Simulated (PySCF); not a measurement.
C6H6N2S.
SMILES with atom numbers: `[NH2:1][C:2](=[S:3])[c:4]1[cH:5][cH:6][cH:7][n:8][cH:9]1` (hydrogens: H10, H11 on N1; H12 on C5; H13 on C6; H14 on C7; H15 on C9)

Structure optimised with GFN2-xTB, isolated species.

Some entries are withheld.

```csv
coordinate,value
N1–C2,1.344 Å
C2=S3,?
C2–C4,1.463 Å
C4–C5,?
C5–C6,1.381 Å
C6–C7,?
C7–N8,1.322 Å
N8–C9,1.318 Å
C4–C9,1.398 Å
N1–H10,1.006 Å
N1–H11,1.007 Å
C5–H12,1.080 Å
C6–H13,1.078 Å
C7–H14,1.082 Å
C9–H15,1.083 Å
N1–C2–S3,?
N1–C2–C4,118.2°
S3–C2–C4,121.4°
C2–C4–C5,?
C2–C4–C9,122.3°
C5–C4–C9,117.2°
C4–C5–C6,119.2°
C5–C6–C7,118.4°
C6–C7–N8,123.1°
C7–N8–C9,118.6°
C4–C9–N8,?
```

Problem. Estimate the withheld lengths and angles.

Solution. 
- C2=S3 = 1.647 Å, drawn double (thiocarbonyl carbon to thiocarbonyl sulfur); 0.13 Å below the sum of covalent radii, 1.78 Å.
- C4–C5 = 1.396 Å, aromatic (substituted aromatic carbon to aromatic CH carbon); 0.06 Å below the sum of covalent radii, 1.46 Å.
- C6–C7 = 1.389 Å, aromatic (aromatic CH carbon to aromatic CH next to a ring nitrogen); 0.07 Å below the sum of covalent radii, 1.46 Å.
- N1–C2–S3 = 120.4°, at the thiocarbonyl carbon; the outer atoms are 2.599 Å apart.
- C2–C4–C5 = 120.5°, at the substituted aromatic carbon; the outer atoms are 2.483 Å apart.
- C4–C9–N8 = 123.6°, at the aromatic CH next to a ring nitrogen, inside a 6-membered ring; the outer atoms are 2.393 Å apart.

Radii are Cordero's, carbon taken as 0.76, 0.73 or 0.69 Å for four, three, and two or fewer neighbours.

Stationary, but not proved a minimum. The numbers are those of one conformer (H–N1–C2–S3 175° and 1°, N1–C2–C4–C5 155°).

These are computed values.

Cost: the TDDFT B3LYP/def2-SVPD run behind this (15 atoms in its input) took 50 s of wall time on one thread (processor not recorded).
